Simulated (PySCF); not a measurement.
Isomers of C6H7NO2. The calculation used TDDFT PBE0/def2-SVPD, vertical, gas phase, core orbitals frozen in the response in PySCF 2.14.0, density-fitted response routines. Geometries: GFN2-xTB; one conformer of each isolated species. Triplets are in the Tamm–Dancoff approximation. 'Strongest' means the level of largest summed f among the lowest 6 singlets; it needn't be the same kind of state in each.

Task: Rank by computed lowest singlet excitation energy, lowest first.
A. `CC[C@@H]1OC(=O)[C@@H]1C#N`
B. `N#C[C@H]1CCCOC1=O`
C. `NC(=O)[C@@]12C[C@@H]1[C@@H]2C=O`
D. `CC(=O)CC(=O)CC#N`

Result: C (4.09 eV), D (4.32 eV), B (5.55 eV), A (5.90 eV).

```
                         SMILES  S1 (eV)  f (strongest)  α (au)  first f ≥ 0.01 (nm)  HOMO (eV)  S1 mainly
NC(=O)[C@@]12C[C@@H]1[C@@H]2C=O     4.09           0.11    80.9                  211      -7.33  H→L (90%)
               CC(=O)CC(=O)CC#N     4.32           0.09    78.8                  201      -8.10  H→L (79%)
              N#C[C@H]1CCCOC1=O     5.55           0.04    75.1                  170      -8.36  H→L (92%)
      CC[C@@H]1OC(=O)[C@@H]1C#N     5.90           0.06    76.4                  174      -8.79  H→L (90%)
```

H and L stand for HOMO and LUMO.

- `NC(=O)[C@@]12C[C@@H]1[C@@H]2C=O`: Löwdin shares by element: HOMO oxygen 38% or more, carbon 32% or more (atoms not listed hold the other 30%); LUMO carbon 51% or more, oxygen 33% or more (atoms not listed hold the other 16%).
- `CC(=O)CC(=O)CC#N`: Löwdin shares by element: HOMO oxygen 59%, carbon 20% or more (atoms not listed hold the other 21%); LUMO carbon 38% or more, oxygen 37% (atoms not listed hold the other 24%).
- `N#C[C@H]1CCCOC1=O`: Löwdin shares by element: HOMO oxygen 65%, carbon 19% or more (atoms not listed hold the other 16%); LUMO oxygen 35%, carbon 28% or more, nitrogen 11% (atoms not listed hold the other 26%).
- `CC[C@@H]1OC(=O)[C@@H]1C#N`: Löwdin shares by element: HOMO oxygen 59%, carbon 22% or more (atoms not listed hold the other 19%); LUMO carbon 40% or more, oxygen 38% (atoms not listed hold the other 22%).

Time and hardware: 4 timed runs behind this (TDDFT PBE0/def2-SVPD; inputs of 16 atoms) needed 46 to 86 s of wall time each, on one thread of various Arm Neoverse and Intel Xeon processors. The hosts were shared with other jobs.
